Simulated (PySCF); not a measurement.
Several orderings of computed values.

Species are written as SMILES; each is one conformer at its optimised geometry, gas phase, non-relativistic unless stated; the electronic structure was computed with PySCF and density fitting.

The conformers computed, where there is a choice (atom-mapped SMILES and torsion angles):
- `[CH3:1][SiH:2]([CH3:3])[c:4]1[o:5][cH:6][cH:7][c:8]1[F:9]`: C1–Si2–C4–O5 60°
- `[CH3:1]/[N:2]=[CH:3]/[SiH:4]([O:5][CH3:6])[O:7][CH3:8]`: N2–C3–Si4–O5 50°, C3–Si4–O5–C6 -54°, C3–Si4–O7–C8 -177°
- `[CH3:1][CH2:2][O:3][Si@H:4]1[CH:5]=[CH:6][CH:7]=[C:8]1[F:9]`: C1–C2–O3–Si4 -176°, C2–O3–Si4–C5 -173°
- `[CH3:1][CH2:2][Si@H:3]([SiH3:4])[O:5][C:6](=[O:7])[O:8][CH3:9]`: C1–C2–Si3–Si4 -69°, C2–Si3–O5–C6 155°, Si3–O5–C6–O7 -5°, O5–C6–O8–C9 179°
- `[CH3:1][CH2:2][C:3]1=[CH:4][Si@H:5]([F:6])[CH:7]=[CH:8][O:9]1`: C1–C2–C3–C4 106°
- `[CH3:1][C:2]1([C@H:3]2[CH:4][CH2:5]2)[CH2:6][CH2:7]1`: C1–C2–C3–C4 -165°
- `[CH3:1][SiH2:2][c:3]1[cH:4][cH:5][c:6]([CH2:7][F:8])[o:9]1`: C1–Si2–C3–C4 -59°, C5–C6–C7–F8 -78°

The conformers of `C=CO[Si@@](O)([SiH3])COC` and `CC#C[Si@@]1(F)CCCO1` aren't listed.

Question: Rank by HOMO–LUMO gap, lowest first (PBE0/pcSseg-1 at GFN2-xTB geometries).
A. `C1CO[Si@](C1)(C#CC)F`
B. `CCO[Si@H]1C=CC=C1F`
C. `[SiH3]C([SiH3])Cl`
D. `C=CO[Si@@](O)([SiH3])COC`
E. `C/C(C#N)=C/F`
F. `C/N=C/[SiH](OC)OC`
G. `C[SiH](C)c1occc1F`

Answer: B (4.88 eV), F (6.23 eV), G (6.55 eV), E (6.66 eV), D (6.95 eV), C (7.82 eV), A (7.96 eV).

By how much do the two ends of that ranking differ?

By 3.08 eV, between `CC#C[Si@@]1(F)CCCO1` and `CCO[Si@H]1C=CC=C1F`.

Question: Rank by HOMO energy, lowest first (PBE0/pcSseg-1 at GFN2-xTB geometries).
A. `C=CO[Si@@](O)([SiH3])COC`
B. `C[SiH](C)c1c(F)cco1`
C. `CCO[Si@H]1C=CC=C1F`
D. `CC[Si@H]([SiH3])OC(=O)OC`
E. `CCC1=C[Si@H](F)C=CO1`

Answer: D (-8.17 eV), E (-7.23 eV), A (-6.97 eV), B (-6.69 eV), C (-6.47 eV).

Give the two extremes of that set in hartree.

`CC[Si@H]([SiH3])OC(=O)OC`: -0.300 Eh; `CCO[Si@H]1C=CC=C1F`: -0.238 Eh.

Question: Rank by smallest rotational constant, highest first (GFN2-xTB).
A. `CCO[Si@H]1C=CC=C1F`
B. `[SiH2](c1ccc(CF)o1)C`
C. `N(/C)=C\[SiH](OC)OC`
D. `C1[C@@H](C2(CC2)C)[CH]1` [radical]
E. `C/C(C#N)=C/F`
F. `CC[Si@@H](OC(OC)=O)[SiH3]`
G. `[SiH3]C([SiH3])Cl`
H. `[CH2]C(C)(C)C#CC` [radical]

Answer: E (1.960 GHz), D (1.873 GHz), G (1.572 GHz), H (1.412 GHz), C (0.769 GHz), A (0.702 GHz), B (0.581 GHz), F (0.511 GHz).

Question: Rank by dipole moment, lowest first (PBE0/pcSseg-1 at GFN2-xTB geometries).
A. `C[SiH](C)c1occc1F`
B. `CC[Si@H]([SiH3])OC(=O)OC`
C. `C[SiH2]c1ccc(CF)o1`
D. `C/C(C#N)=C/F`
E. `[SiH3]C([SiH3])Cl`
F. `C/N=C/[SiH](OC)OC`

Answer: F (0.35 D), A (0.80 D), B (1.05 D), E (1.67 D), C (2.52 D), D (4.77 D).

Timing: 12 timed runs behind this (inputs of 10 to 21 atoms) needed 17 s to 2.3 min of wall time each (median 67 s), on one thread of various Arm Neoverse and Intel Xeon processors (where recorded). Some hosts were shared with other jobs.
